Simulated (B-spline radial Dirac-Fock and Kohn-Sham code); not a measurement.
# Electron momentum distribution of Rf⁷¹⁺: Compton profiles

System: the Rf⁷¹⁺ ion, configuration [Ar] 3d10 4s2 4p3 (predicted ground configuration).

Input of the calculation (task.json; shells as n, l, electrons):

```json
{"items": [{
  "Z": 104,
  "q": 71,
  "cfg": [[1, 0, 2], [2, 0, 2], [2, 1, 6], [3, 0, 2], [3, 1, 6], [3, 2, 10], [4, 0, 2], [4, 1, 3]],
  "A": 267,
  "rrms": 5.9532,
  "do": ["scatter"],
  "s": [0.0, 0.05, 0.1, 0.15, 0.2, 0.25, 0.3, 0.35, 0.4, 0.45, 0.5, 0.6, 0.7, 0.8, 0.9, 1.0, 1.1, 1.2, 1.4, 1.6, 1.8, 2.0, 2.5, 3.0, 3.5, 4.0, 5.0, 6.0],
  "pz": [0, 0.1, 0.2, 0.3, 0.4, 0.5, 0.6, 0.8, 1.0, 1.2, 1.4, 1.6, 1.8, 2.0, 2.5, 3.0, 4.0, 5.0, 7.0, 10.0, 15.0, 20.0, 30.0, 40.0, 60.0, 100.0],
  "hv_scatter": [1000, 5000, 10000, 17479.3, 30000, 100000, 200000, 1000000]
}]}
```

Run with: `python xray_run.py task.json out`

Model: the impulse approximation on relativistic Hartree-Fock (Dirac-Fock) wave functions, averaged over the configuration. Program: a B-spline atomic structure program. pz is in atomic units of momentum; subshell profiles are per electron, for a selection of subshells; open shells are spread over both j values by their weights.

| pz | J total | J 2p1/2 | J 3d5/2 | J 4s1/2 | J 4p3/2 |
| --- | --- | --- | --- | --- | --- |
| 0 | 0.9288 | 0.0103 | 0.0209 | 0.0795 | 0.0551 |
| 0.6 | 0.9262 | 0.0103 | 0.0209 | 0.0784 | 0.0551 |
| 0.8 | 0.9242 | 0.0103 | 0.0209 | 0.0776 | 0.0551 |
| 1 | 0.9217 | 0.0103 | 0.0209 | 0.0766 | 0.0551 |
| 1.2 | 0.9186 | 0.0103 | 0.0209 | 0.0753 | 0.0550 |
| 1.4 | 0.9150 | 0.0103 | 0.0209 | 0.0739 | 0.0550 |
| 1.6 | 0.9108 | 0.0103 | 0.0209 | 0.0722 | 0.0549 |
| 1.8 | 0.9061 | 0.0103 | 0.0209 | 0.0704 | 0.0548 |
| 2 | 0.9010 | 0.0103 | 0.0209 | 0.0684 | 0.0547 |
| 2.5 | 0.8860 | 0.0103 | 0.0209 | 0.0629 | 0.0541 |
| 3 | 0.8682 | 0.0103 | 0.0209 | 0.0568 | 0.0532 |
| 4 | 0.8259 | 0.0103 | 0.0209 | 0.0441 | 0.0499 |
| 5 | 0.7776 | 0.0103 | 0.0209 | 0.0323 | 0.0445 |
| 7 | 0.6779 | 0.0103 | 0.0208 | 0.0166 | 0.0299 |
| 10 | 0.5548 | 0.0102 | 0.0203 | 0.0110 | 0.0117 |
| 15 | 0.4096 | 0.0100 | 0.0174 | 0.00833 | 0.00617 |
| 20 | 0.2846 | 0.00949 | 0.0126 | 0.00278 | 0.00450 |
| 30 | 0.1345 | 0.00776 | 0.00461 | 0.00123 | 0.000678 |
| 40 | 0.07106 | 0.00566 | 0.00138 | 0.000686 | 0.000480 |
| 60 | 0.02527 | 0.00252 | 0.000133 | 6.94e-05 | 0.000233 |
| 100 | 0.006600 | 0.000488 | 3.17e-06 | 3.44e-05 | 2.33e-05 |

J(0) = 0.9288. The 4s1/2 subshell gives the largest part, 17 %.

Mean momentum ⟨p⟩ by subshell (a.u.): 1s1/2 145, 2s1/2 51.3, 2p1/2 65.7, 2p3/2 48.0, 3s1/2 25.2, 3p1/2 29.8, 3p3/2 24.7, 3d3/2 29.4, 3d5/2 28.1, 4s1/2 15.5, 4p1/2 17.4, 4p3/2 15.5.
